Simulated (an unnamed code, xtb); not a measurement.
CH4ClSi2: 7 structures ranked

7 gas-phase structures of CH4ClSi2, found in a search over its isomers (lower ones may exist). Each was relaxed with GFN2-xTB; where two conformers were screened, the lower at r2SCAN-D4/def2-SVP is listed:

A. `C=[Si][SiH2]Cl`, a doublet
B. a doublet given by its coordinates
C. `C=[SiH][SiH]Cl`, a doublet
D. a doublet given by its coordinates
E. `[SiH2]C[Si]Cl`, a doublet
F. `C=[Si]([SiH2])Cl`, a doublet
G. `Cl[Si]1C[SiH2]1`, a doublet

D (Å):

```
atom    x (Å)    y (Å)    z (Å)
   C   0.0357  -1.3829  -0.4540
  Cl  -0.6325   1.1451  -2.1035
  Si  -0.5689   0.3991  -0.1554
  Si  -0.8903   0.9152   1.9746
   H   0.0322  -1.9469   0.4726
   H   1.0503  -1.3959  -0.8444
   H  -1.3436   2.3476   1.8824
   H  -0.5962  -1.9074  -1.1661
```

Close contacts (Å): C1–Si3 1.91, Cl2–Si3 2.09, Si3–Si4 2.22, C1–H5 1.08, C1–H6 1.09, C1–H8 1.09, Si4–H7 1.51.

B (Å):

| atom | x (Å) | y (Å) | z (Å) |
| --- | --- | --- | --- |
| C | 0.2837 | -0.0650 | 1.6648 |
| Cl | -4.1180 | 0.0881 | -0.9720 |
| Si | -0.9497 | -0.6159 | 0.3178 |
| Si | -2.7644 | 0.6428 | 0.5621 |
| H | -0.1342 | 0.7077 | 2.3020 |
| H | 1.1927 | 0.3313 | 1.2219 |
| H | 0.5686 | -0.8975 | 2.3004 |
| H | -0.1288 | -1.6782 | -0.3366 |

Close contacts (Å): C1–Si3 1.91, Cl2–Si4 2.12, Si3–Si4 2.22, C1–H5 1.09, C1–H6 1.09, C1–H7 1.09, Si3–H8 1.49.

Question: Which do you expect lowest at r2SCAN-D4/def2-SVP, and how would the others follow?

Answer: Calculated order at r2SCAN-D4/def2-SVP: D (0.0), G (8.6), B (12.0), E (17.3), F (49.2), C (59.3), A (90.0) kJ/mol. Less than 1 kcal/mol parts G and B, so the order within that pair means little.

Energies above the lowest of each column, in kJ/mol; the last columns are at PBE0-D3(BJ)/def2-SVP geometries and were run for some of them only (a dash: not run or not comparable):

```csv
structure,GFN2-xTB,HF/STO-3G,r2SCAN-D4/def2-SVP,PBE0-D3(BJ)/def2-SVP,CCSD(T)/def2-SVP + ΔMP2/def2-TZVPP
D,53.2,56.9,0.0,0.0,0.0
G,87.9,42.5,8.6,10.9,–
B,0.0,36.3,12.0,1.3,3.4
E,103.8,0.0,17.3,31.9,–
F,108.3,87.5,49.2,–,–
C,108.9,83.2,59.3,–,–
A,98.7,89.5,90.0,–,–
```

CCSD(T)/def2-SVP + ΔMP2/def2-TZVPP puts D lowest of those it was run on, with B within 1 kcal/mol; HF/STO-3G picks E. Some further structures that were screened fall inside this span and aren't listed. Flexible structures stand in one conformer each, not always the lowest. Frequencies (PBE0-D3(BJ)/def2-SVP) were run for B, D alone. Open shells are spin-unrestricted, some with notable spin contamination. ΔMP2 is the change of the MP2 energy from the smaller to the larger basis.

Over these structures GFN2-xTB departs from r2SCAN-D4/def2-SVP by 27.4 kJ/mol on average once a common shift is removed. The r2SCAN-D4/def2-SVP energy: about 1.6 s on a shared host (unnamed code).

Hardware for the timed runs behind this: 2 threads of Intel Xeon 6975P-C (Granite Rapids). The machines were shared, and the unnamed code was a development build.
